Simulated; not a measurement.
PBE against PBE0 for HfH(OH)3, multiplicity 1. Each level is taken at its own relaxed geometries (where no basis is named, def2-TZVP with def2 ECPs; DFT functionals carry a dispersion term only where D3 is named).

The structure compared is the lowest at PBE0 among those that both levels reach and that pass the checks made (modes over 15 cm⁻¹, clear bonding, no singlet with degenerate open orbitals and, where defined, T1 under 0.022 for singlets or 0.03 for open shells and <S²> within 0.1 of the pure value). Its geometry at PBE0:

```xyz
8

Hf     0.1829    -0.0459    -0.2306
H      1.3260    -0.3329    -1.6725
O      0.5521     1.7450     0.3592
H      0.7728     2.4915     0.9063
O     -1.5898    -0.2633    -0.9392
H     -2.4988    -0.1045    -1.1708
O      0.6545    -1.3855     1.0634
H      0.6001    -2.1045     1.6842
```
Charge 0, spin multiplicity 1.

```
quantity                                 PBE   PBE0  PBE − PBE0
-------------------------------------  -----  -----  ----------
mean Hf–H bond (Å)                     1.869  1.862      +0.006
mean O–H bond (Å)                      0.963  0.951      +0.012
mean O–Hf bond (Å)                     1.940  1.921      +0.018
highest mode (cm⁻¹)                     3848   4022        -173
harmonic zero-point energy (kcal/mol)  26.36  27.09       -0.73
```

The ab initio and DFT runs are restricted. Only some starts were tried; other isomers or loose complexes may lie lower. Modes are matched by rank, not by symmetry. 

PBE0 is itself an approximate functional, so these are differences between two approximations. Differences are taken before rounding.
Like structures have the same bonds, angles within 12° and torsions within 30°; open shells and d-metal species must also agree within 0.045 Å and 12 % in the top mode, and such a diatomic may not be both longer by over 0.015 Å and stiffer by over 3 % at one level, to screen out the grossest mismatches of electronic state.
Spin–orbit coupling is left out, which matters for heavy atoms.
Bonds are judged by distance (1.2 times the sum of covalent radii, 1.32 for bridging hydrogen, 1.5 where pieces are held stiffly; atoms across a flat four-ring of two O, N, S or halogen bridges, and doubly bridged s-block atoms, are not joined).
